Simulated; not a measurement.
Species: Ac4+. Configuration: [Hg] 6p5. Method: scalar-relativistic Kohn-Sham, PBEsol, spin-polarised, spherical densities, finite nucleus; open shells are filled with parallel spins first (spin-orbit coupling, left out, can overturn this in heavy ions); Fermi nuclear charge, rms radius 5.6697 fm; computed with a radial shooting solver on a logarithmic mesh with Libxc functionals.

Unscreened Slater integrals over Kohn-Sham orbitals (eV). They are taken over the spin-up orbitals.

integral,value
"F0(6p,6p)",13.100
"F2(6p,6p)",7.2388
"F0(6p,6s)",14.125
"G1(6p,6s)",8.9905
"F0(6p,5d)",15.829
"F2(6p,5d)",5.4674
"G1(6p,5d)",1.7337
"G3(6p,5d)",1.6359
"F0(6s,6s)",15.588
"F0(6s,5d)",18.263
"G2(6s,5d)",3.3360
"F0(5d,5d)",25.526
"F2(5d,5d)",13.540
"F4(5d,5d)",9.1973

Derived for the open shells (J is the average intra-shell exchange parameter used in DFT+U). 6p: J = F2/5 = 1.448 eV.

Time and hardware: the run behind this needed 0.22 s of wall time on one thread (processor not recorded).
